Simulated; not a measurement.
`C[Si](O)(O)Cl` → `CCl` + `O[Si]O`  (silylene formation by 1,1-elimination)

Computed with an electronic-structure code on PBE0-D4/def2-TZVP structures; ΔE is electronic, products minus reactants. CBS: MP2 limit from def2 TZ/QZ plus the TZ coupled-cluster correction, frozen cores. This one scheme is used for every species. Functionals use def2-TZVPP. One conformer a species, not always the lowest.

```
      level  ΔE (kJ/mol)
  CAM-B3LYP        313.0
HF/def2-SVP        321.9
```

Q: What does CCSD(T)/CBS give? (Best estimate.)

A: The calculation gave: +326.0 kJ/mol. The listed levels differ from it by -13.0, -4.1 kJ/mol.

Largest T1 diagnostic among the species: 0.015.

The D4 term adds +18.1 kJ/mol with B3LYP and +9.8 kJ/mol with PBE0; it sums over pairs of atoms, weighted by their polarisabilities, and B3LYP, whose exchange is more repulsive, gets the larger term. Leaving LDA and LC-ωPBE aside and taking each functional with its dispersion term where it has one, the values, not all of them listed here, spread over 58.3 kJ/mol, from BLYP-D4 to r2SCAN0-D4. LDA lies +37.8 kJ/mol from PBE without D4.

CCSD(T)/CBS has its own doubt, a few kJ/mol and more with outer-core shells, so smaller differences from it don't rank the levels.

B3LYP here is the variant with VWN-RPA as its local correlation; programs differ in this.

Wall times of runs on species here (5 to 10 atoms): CCSD(T)/def2-SVP single point (3 runs), 0.4 to 1.6 s each; PBE0-D4/def2-TZVP vibrational analysis (3 runs), 16 to 60 s each. They ran on 2 to 4 threads of AMD EPYC 9R45 (where recorded). Some hosts were shared, and the program was a development build.
